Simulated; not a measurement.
Consider the redistribution: `CN[SiH2][SeH]` + `NBC(N)S` → `CN[SiH2]BN` + `NC(S)[SeH]`.

Calculated with an electronic-structure code (gas phase, PBE0-D4/def2-TZVP geometries, no zero-point term in ΔE). CBS: MP2 limit from def2 TZ/QZ plus the TZ coupled-cluster correction, frozen cores. Functionals use def2-TZVPP. HSE06 is defined as in plane-wave codes. For Se outer-core shells are correlated without core-valence functions, which leaves a few kJ/mol of doubt a bond. Scalar relativity is left out up to krypton. Each species was taken in one conformer, which may not be the lowest.

```json
{"level": "LDA (SPW92)", "ΔE (kJ/mol)": "121.5", "difference from CCSD(T)/CBS": "-7.1"}
{"level": "PBE-D4", "ΔE (kJ/mol)": "118.3", "difference from CCSD(T)/CBS": "-10.3"}
{"level": "BLYP-D4", "ΔE (kJ/mol)": "117.7", "difference from CCSD(T)/CBS": "-10.9"}
{"level": "r2SCAN-D4", "ΔE (kJ/mol)": "128.4", "difference from CCSD(T)/CBS": "-0.2"}
{"level": "PBE0-D4", "ΔE (kJ/mol)": "127.0", "difference from CCSD(T)/CBS": "-1.6"}
{"level": "r2SCAN0-D4", "ΔE (kJ/mol)": "134.5", "difference from CCSD(T)/CBS": "5.9"}
{"level": "B2PLYP", "ΔE (kJ/mol)": "127.8", "difference from CCSD(T)/CBS": "-0.8"}
{"level": "BLYP", "ΔE (kJ/mol)": "119.2", "difference from CCSD(T)/CBS": "-9.4"}
{"level": "PBE0", "ΔE (kJ/mol)": "127.0", "difference from CCSD(T)/CBS": "-1.6"}
{"level": "HSE06", "ΔE (kJ/mol)": "127.1", "difference from CCSD(T)/CBS": "-1.5"}
{"level": "CAM-B3LYP", "ΔE (kJ/mol)": "129.3", "difference from CCSD(T)/CBS": "0.7"}
{"level": "LC-ωPBE", "ΔE (kJ/mol)": "129.6", "difference from CCSD(T)/CBS": "1.0"}
{"level": "HF/def2-TZVPP", "ΔE (kJ/mol)": "144.7", "difference from CCSD(T)/CBS": "16.1"}
{"level": "SCS-MP2/def2-TZVPP", "ΔE (kJ/mol)": "127.1", "difference from CCSD(T)/CBS": "-1.5"}
{"level": "CCSD/def2-TZVPP", "ΔE (kJ/mol)": "128.0", "difference from CCSD(T)/CBS": "-0.6"}
{"level": "CCSD/CBS(def2)", "ΔE (kJ/mol)": "132.1", "difference from CCSD(T)/CBS": "3.5"}
{"level": "CCSD(T)/CBS", "ΔE (kJ/mol)": "128.6", "difference from CCSD(T)/CBS": "0"}
```

Largest T1 diagnostic among the species: 0.012.

From PBE to PBE0 (25 % exact exchange), in def2-TZVPP and without D4, ΔE moves by +8.4 kJ/mol. Leaving LDA and LC-ωPBE aside and taking each functional with its dispersion term where it has one, the values, not all of them listed here, spread over 19.6 kJ/mol, from revPBE-D4 to BHLYP-D4.

CCSD(T)/CBS has its own doubt, a few kJ/mol and more with outer-core shells, so smaller differences from it don't rank the levels.

Wall-clock times of runs on species here (9 to 14 atoms): BLYP-D4/def2-TZVPP single point (4 runs), 1.5 to 2.4 s each; PBE-D4/def2-TZVPP single point (4 runs), 1.8 to 2.7 s each; BHLYP-D4/def2-TZVPP single point (4 runs), 2.3 to 3.3 s each; r2SCAN-D4/def2-TZVPP single point (4 runs), 3.3 to 5.5 s each; PBE0-D4/def2-TZVP relaxation (4 runs), 21 to 43 s each; PBE0-D4/def2-TZVP vibrational analysis (4 runs), 91 s to 2.5 min each. They ran on 4 threads of various Arm Neoverse and Intel Xeon processors (where recorded). Some hosts were shared, so the times are rough. The program was a development build.
